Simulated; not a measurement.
Someone meant to run PBE/def2-SVP on F2O2W, triplet, at a GFN2-xTB geometry (such geometries of metal compounds can be far from the true shape) (the multiplicity is a formal guess) (core potentials on W).

Here is a job for the program.
Input:
```yaml
crystal:
  periodic: [false, false, false]
  atoms:
    - {symbol: W, position_ang: [0.08928012, -0.01961338, 0.03048728]}
    - {symbol: O, position_ang: [1.28675522, -0.83646492, -0.90891552]}
    - {symbol: O, position_ang: [0.70512119, 0.39888230, 1.58909943]}
    - {symbol: F, position_ang: [-1.13649984, 1.41021637, -0.03656426]}
    - {symbol: F, position_ang: [-1.36813798, -0.85998847, -0.81871689]}
basis:
  gaussian:
  orbitals: def2-SVP
hamiltonian:
  xc: pbe
magnetization: {spin_polarized: true, initial_magnetization: 2}
```

The log (banner, timings and long lists left out):

```
Error: YAML parse error: error: line 10 column 11: `gaussian:` is empty; name the basis at `orbitals`, or remove the key
  --> <input>:10:11
   |
 8 |     - {symbol: F, position_ang: [-1.36813798, -0.85998847, -0.81871689]}
 9 | basis:
10 |   gaussian:
   |           ^ `gaussian:` is empty; name the basis at `orbitals`, or remove the key
11 |   orbitals: def2-SVP
12 | hamiltonian:
   |
```

### Question
What went wrong, and how is it mended?

### Answer
The block under gaussian lost its indent. The program stops before any SCF cycle: `Error: YAML parse error: error: line 10 column 11: 'gaussian:' is empty; name the basis at 'orbitals', or remove the key`. Mend: indent orbitals under gaussian.
Input:
```diff
   gaussian:
-  orbitals: def2-SVP
+    orbitals: def2-SVP
 hamiltonian:
```
The mended run converges to -416.73822 Eh.
